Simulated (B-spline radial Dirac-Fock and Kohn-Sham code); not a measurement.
Dipole and non-dipole photoemission parameters of Cm³⁺ 4f5/2

System: Cm³⁺, 1s2 2s2 2p6 3s2 3p6 3d10 4s2 4p6 4d10 4f14 5s2 5p6 5d10 5f7 6s2 6p6; threshold 527.2 eV (orbital energy of the model). These are calculated numbers from an atomic code on a B-spline grid; the model is Dirac-Hartree-Slater photoionisation with a Latter tail; cross sections with all multipoles, angular parameters from the dipole term and its interference with E2.

The run's input, task.json:

```json
{"items": [{
  "Z": 96,
  "q": 3,
  "cfg": [[1, 0, 2], [2, 0, 2], [2, 1, 6], [3, 0, 2], [3, 1, 6], [3, 2, 10], [4, 0, 2], [4, 1, 6], [4, 2, 10], [4, 3, 14], [5, 0, 2], [5, 1, 6], [5, 2, 10], [5, 3, 7], [6, 0, 2], [6, 1, 6]],
  "A": 247,
  "rrms": 5.8153,
  "do": "xps",
  "hv": [55.3, 82.6, 95.4, 100, 121.0, 170.0, 200, 254.0, 278.0, 314.0, 494.0, 531.0, 593.0, 767.0, 1120.0, 1170.0, 1486.9, 2270.0, 2410.0, 2984.4, 3530.0, 3790.0, 5380.0, 5414.7, 6000, 6810.0, 7880.0, 9251.7, 10300.0, 12000]
}]}
```

Launch: `python xray2_run.py task.json out`

For linearly polarised light dσ/dΩ = σ/(4π) [1 + β P₂(cos θ) + (δ + γ cos²θ) sin θ cos φ], with θ from the polarisation vector and φ the angle between the beam and the projection of the electron momentum on the plane normal to the polarisation.

```tsv
hν (eV)	σ (kb)	β	γ	δ
593	953	1.082	0.020	0.000
767	1470	0.351	-0.035	-0.001
1120	745	0.647	-0.055	0.019
1170	675	0.683	-0.053	0.022
1486.9	374	0.853	-0.015	0.042
2270	?	?	?	?
2410	94.3	1.044	0.200	0.089
2984.4	48.2	1.074	0.352	0.113
3530	27.8	1.080	0.493	0.134
3790	21.9	1.077	0.557	0.144
5380	6.43	1.033	0.904	0.201
5414.7	6.28	1.032	0.911	0.202
6000	4.32	1.011	1.020	0.223
6810	2.70	0.982	1.157	0.250
7880	1.55	0.943	1.316	0.286
9251.7	0.834	0.897	1.491	0.331
10300	0.546	0.865	1.606	0.364
12000	0.296	0.817	1.768	0.416
```

Question: Give the values at 2270 eV.

Answer: σ = 113 kb, β = 1.030, γ = 0.163, δ = 0.083.
